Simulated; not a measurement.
All-electron atom: Pt in [Xe] 4f14 5d10 (not the ground configuration). All-electron calculation, Dirac Kohn-Sham, BLYP, spin-unpolarised, spherical densities, point nucleus. Program: a radial shooting solver on a logarithmic mesh with Libxc functionals.

X-ray form factor f0, the Fourier transform of the density (f0(0) = 78):

| sin(theta)/lambda (1/angstrom) | f0 (electrons) |
|---|---|
| 0.05 | 76.942 |
| 0.1 | 74.153 |
| 0.15 | 70.412 |
| 0.2 | 66.355 |
| 0.25 | 62.348 |
| 0.3 | 58.562 |
| 0.4 | 51.859 |
| 0.5 | 46.267 |
| 0.6 | 41.558 |
| 0.8 | 33.928 |
| 1 | 27.932 |
| 1.25 | 22.356 |
| 1.5 | 18.651 |
| 2 | 14.600 |

Run time: the run behind this took 0.16 s on one thread of AMD EPYC 7R43. The host was shared with other jobs.
